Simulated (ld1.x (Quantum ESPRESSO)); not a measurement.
# Scattering properties, PAW potential for hydrogen (H)

* Element: hydrogen (H)
* Generator: ld1.x (Quantum ESPRESSO) 7.5
* Type: PAW
* Functional: PBE
* Relativity: scalar-relativistic
* Frozen core: none
* Valence charge: 1
* Reference configuration: 1s1
* Partial waves: 1s (bound): rcut 1.10, rcutus 1.20 bohr; 1s channel at 1.15 Ry: rcut 1.10, rcutus 1.20 bohr; 2p channel at 0.05 Ry: rcut 0.95, rcutus 1.10 bohr
* Local potential: all-electron potential smoothed inside 0.95 bohr (lloc = -1)
* Core correction: none
* Augmentation charge: BESSEL, radius 1.05 bohr

The phase is arctan(r·u′/u) with u = r·R(r), unwrapped; energies in Ry, scanned from -2 to 5 Ry. A pole is an energy at which the radial function vanishes at the test radius. The pseudo phase is shifted by a multiple of π to meet the all-electron one at the reference energy, and phase errors are pseudo minus all-electron; the curves can meet again beyond the range given. Levels narrower than the energy grid can be missing from the lists of poles.

```tsv
channel	radius (bohr)	reference energy (Ry)	poles, all-electron	poles, pseudo	unbroken range about the reference energy with phases within 0.05 rad	phase error 1 Ry above the reference energy (rad)
s	1.29	-0.48	2.48	2.48	the whole range	+0.000
p	1.29	0.05	none	none	the whole range	+0.000
```

Phases in the p channel:

| E (Ry) | all-electron | pseudo |
| --- | --- | --- |
| -2.00 | 1.147 | 1.147 |
| -1.52 | 1.119 | 1.119 |
| -1.04 | 1.085 | 1.085 |
| -0.56 | 1.044 | 1.044 |
| -0.08 | 0.993 | 0.993 |
| 0.40 | 0.929 | 0.929 |
| 0.88 | 0.845 | 0.846 |
| 1.36 | 0.735 | 0.735 |
| 1.84 | 0.585 | 0.585 |
| 2.32 | 0.380 | 0.381 |
| 2.80 | 0.112 | 0.115 |
| 3.28 | -0.201 | -0.197 |
| 3.76 | -0.508 | -0.502 |
| 4.24 | -0.762 | -0.756 |
| 4.72 | -0.954 | -0.948 |

The run behind this took 0.39 s on one thread (processor not recorded).
